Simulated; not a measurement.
Reactions of C$_{3}$H$_{3}$F$_{3}$O (`O=CCC(F)(F)F`).

Computed with an electronic-structure code on PBE0-D4/def2-TZVP structures; ΔE is electronic, products minus reactants. CBS: MP2 limit from def2 TZ/QZ plus the TZ coupled-cluster correction, frozen cores. This one scheme is used for every species. Functionals use def2-TZVPP. B3LYP here is the variant with VWN-RPA as its local correlation; programs differ in this. Elements past krypton have def2 core potentials. For Hf, Se outer-core shells are correlated without core-valence functions, which leaves a few kJ/mol of doubt a bond. Scalar relativity is left out up to krypton. Each species was taken in one conformer, which may not be the lowest. Close contacts that the SMILES don't draw, and that count in the energies: F···Al 2.03 Å in `[F][Al]([F])[O]CC(F)(F)F`.

```
                                                                          reaction  ωB97X-V (kJ/mol)  HF/CBS(def2) (kJ/mol)  r2SCAN-D4 (kJ/mol)  B3LYP-D4 (kJ/mol)
                       `O=CCC(F)(F)F` + `FC(F)(F)S` → `FC(F)(F)SC(F)(F)F` + `CC=O`                44                     58                  36                 38
                 `O=CCC(F)(F)F` + `O[SiH](Cl)Cl` → `FC(F)(F)O[SiH](Cl)Cl` + `CC=O`                10                      1                   8                  9
`O=CCC(F)(F)F` + `[OH][Hf]([F])([F])[F]` → `FC(F)(F)C[O][Hf]([F])([F])[F]` + `C=O`                69                     60                  74                 65
                                 `O=CCC(F)(F)F` + `CC=O` → `CC(=O)CC=O` + `FC(F)F`                -8                     -8                 -12                -13
               `O=CCC(F)(F)F` + `[SiH3]C[SeH]` → `O=CC([SiH3])[SeH]` + `CC(F)(F)F`               -19                     -7                 -28                -25
                 `O=CCC(F)(F)F` + `[SiH3][SiH3]` → `O=C[SiH2][SiH3]` + `CC(F)(F)F`                -1                      1                  -7                 -9
                                           `O=CCC(F)(F)F` + H₂ → `CC=O` + `FC(F)F`               -47                    -72                 -46                -54
          `O=CCC(F)(F)F` + `[OH][Al]([F])[F]` → `[F][Al]([F])[O]CC(F)(F)F` + `C=O`                59                     60                  61                 61
```

Q: Give the CCSD(T)/CBS values in the same order. (Estimate.)

A: Computed: 47, 17, 72, -10, -24, -6, -48, 64 kJ/mol.

Largest T1 diagnostic: 0.016, for `[OH][Hf]([F])([F])[F]`.

Wall times of runs on species here (2 to 12 atoms): PBE0-D4/def2-TZVPP single point (19 runs), 0.05 to 13 s each on 2 to 4 threads, plus one NVIDIA H100 GPU for 4 of the runs; r2SCAN-D4/def2-TZVPP single point (19 runs), 0.2 to 13 s each on 2 to 4 threads, plus one NVIDIA H100 GPU for 4 of the runs; PBE0-D4/def2-TZVP relaxation (19 runs), 0.15 to 67 s each on 2 to 4 threads, plus one NVIDIA H100 GPU for 4 of the runs; PBE0-D4/def2-TZVP vibrational analysis (15 runs), 0.15 s to 2.6 min each on 2 to 4 threads, plus one NVIDIA H100 GPU for 2 of the runs. They ran on various AMD EPYC, Arm Neoverse and Intel Xeon processors (where recorded). Some hosts and some GPUs were shared with other jobs. The program was a development build.
